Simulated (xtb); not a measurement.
Cl4Te (SMILES Cl[Te](Cl)(Cl)Cl), singlet, at a GFN2-xTB geometry.

Here is a job for xtb.
```
$ xtb mol.xyz --gfn 1 --alpb methanol --json

# file mol.xyz
5

Te    -0.00534842     0.01223355     0.48327654
Cl     1.16596908    -1.49075955    -0.82644836
Cl     1.90421897     1.50336856     0.12041395
Cl    -1.14657041     1.44638856    -0.92639152
Cl    -1.90725777    -1.49641785     0.15416827
```

Question: What partial charges in atom order does xtb with GFN1-xTB with ALPB(methanol) give?

Answer: Te1 0.42, Cl2 0.05, Cl3 -0.26, Cl4 0.05, Cl5 -0.26

Question: Give the dipole moment at the level GFN1-xTB with ALPB(methanol).

Answer: 1.94 D

Question: What is the computed total energy (GFN1-xTB with ALPB(methanol))?

Answer: -567.4472 eV
